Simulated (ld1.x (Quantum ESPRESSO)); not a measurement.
Plane-wave convergence, RRKJ potential for K

```
Element                 : K
Generator               : ld1.x (Quantum ESPRESSO) 7.5
Type                    : norm-conserving RRKJ (Kleinman–Bylander form)
Functional              : PBE
Relativity              : scalar-relativistic
Frozen core             : [Ne]
Valence charge          : 9
Reference configuration : 3s2 3p6 3d0 4s0 4p0 (charge +1)
Partial waves           : 3s (bound): rc 1.60 bohr; 3d (bound, empty): rc 2.34 bohr; 3p (bound): rc 1.84 bohr
Local potential         : the p channel
Core correction         : a·sin(br)/r model core inside 1.15 bohr
rho0                    : 0.005
```

The pseudo-atom Hamiltonian at the reference potential is diagonalised in spherical Bessel functions j_l(qr) that vanish at 20 bohr, with q² up to the cutoff. All-electron valence levels (Ry): 3s -3.0467, 4s -0.4568, 3d -0.2800, 3p -1.8290, 4p -0.2757.

Problem. How do the lowest levels (Ry) of each channel move with the cutoff, and are there ghosts?

Solution.

| cutoff (Ry) | s #1 | s #2 | d #1 | p #1 | p #2 | f #1 | f #2 | Σ f·Δε (mRy) |
| --- | --- | --- | --- | --- | --- | --- | --- | --- |
| 8 | -2.4950 | -0.3979 | -0.1842 | -1.5294 | -0.2461 | -0.0427 | 0.0651 | 2900.6 |
| 10 | -2.5437 | -0.4019 | -0.1969 | -1.6487 | -0.2573 | -0.0427 | 0.0651 | 2087.6 |
| 15 | -2.6997 | -0.4176 | -0.2334 | -1.7956 | -0.2722 | -0.0427 | 0.0651 | 893.9 |
| 18 | -2.8211 | -0.4309 | -0.2610 | -1.8152 | -0.2745 | -0.0427 | 0.0651 | 534.1 |
| 21 | -2.8891 | -0.4387 | -0.2723 | -1.8241 | -0.2757 | -0.0427 | 0.0650 | 344.6 |
| 30 | -2.9982 | -0.4520 | -0.2799 | -1.8288 | -0.2764 | -0.0427 | 0.0650 | 98.2 |
| 35 | -3.0278 | -0.4559 | -0.2800 | -1.8288 | -0.2764 | -0.0427 | 0.0650 | 38.9 |
| 40 | -3.0409 | -0.4577 | -0.2800 | -1.8288 | -0.2764 | -0.0427 | 0.0650 | 12.6 |
| 45 | -3.0445 | -0.4582 | -0.2800 | -1.8289 | -0.2764 | -0.0427 | 0.0650 | 4.9 |
| 55 | -3.0467 | -0.4586 | -0.2800 | -1.8289 | -0.2764 | -0.0427 | 0.0650 | 0.3 |
| 60 | -3.0467 | -0.4586 | -0.2800 | -1.8290 | -0.2764 | -0.0427 | 0.0650 | 0.1 |
| 400 | -3.0467 | -0.4586 | -0.2800 | -1.8290 | -0.2765 | -0.0427 | 0.0650 | 0.0 |

Result: no extra level below or beside the all-electron valence levels (s, d, p, f tested); 10 mRy is reached at 45 Ry and 1 mRy at 50 Ry.

Time and hardware: the run behind this needed 1.8 s (wall time) on one thread (processor not recorded).
